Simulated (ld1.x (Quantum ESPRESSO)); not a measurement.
# Building the ultrasoft potential for Np (Z = 93) (PBE, scalar-relativistic).

neptunium (Np), ultrasoft, made with ld1.x (Quantum ESPRESSO) 7.5 (PBE, scalar-relativistic). Core [Xe] 4f14 5d10, reference 5f3.5 6s2 6p6 6d1.5 7s2 7p0. Waves: 6s (bound): rcut 1.95, rcutus 2.15 bohr; 7s (bound): rcut 1.95, rcutus 2.15 bohr; 6p (bound): rcut 0.70, rcutus 0.85 bohr; 7p (bound, empty): rcut 0.70, rcutus 0.85 bohr; 6d (bound): rcut 3.65, rcutus 3.85 bohr; 6d channel at 0.75 Ry: rcut 3.65, rcutus 3.85 bohr; 5f (bound): rcut 1.30, rcutus 1.40 bohr; 5f channel at 0.6 Ry: rcut 1.30, rcutus 1.40 bohr. Local part: all-electron potential smoothed inside 1.00 bohr (lloc = -2). Core correction: none. Augmentation charge: PSQ, radius 0.75 bohr.

All-electron outer shells of the reference configuration (PBE, scalar-relativistic, ld1.x):

```tsv
shell	level (eV)	outermost node (bohr)	outermost maximum (bohr)
5p	-219.66	0.40	0.69
5d	-106.83	0.42	0.78
6s	-51.40	0.76	1.31
6p	-25.07	0.87	1.58
5f	-5.85	0.43	1.00
7s	-4.50	1.70	3.38
6d	-2.67	1.04	2.29
7p	-1.18	2.15	4.79
```

Problem. Is a potential produced?

Solution. No. ld1.x (Quantum ESPRESSO) 7.5 stopped with "chargeps: negative rho": the pseudo-density turned negative during the self-consistent test, most likely because a state had been found with a wrong node count and its wave set to zero before. The 6p radius of 0.85 bohr lies inside the outermost node of the all-electron wave at 0.87 bohr. Before that it printed "Warning: n=2, l=1 expected 0 nodes, found 1".

Time and hardware: the run behind this lasted 0.66 s of wall time on one thread (processor not recorded).
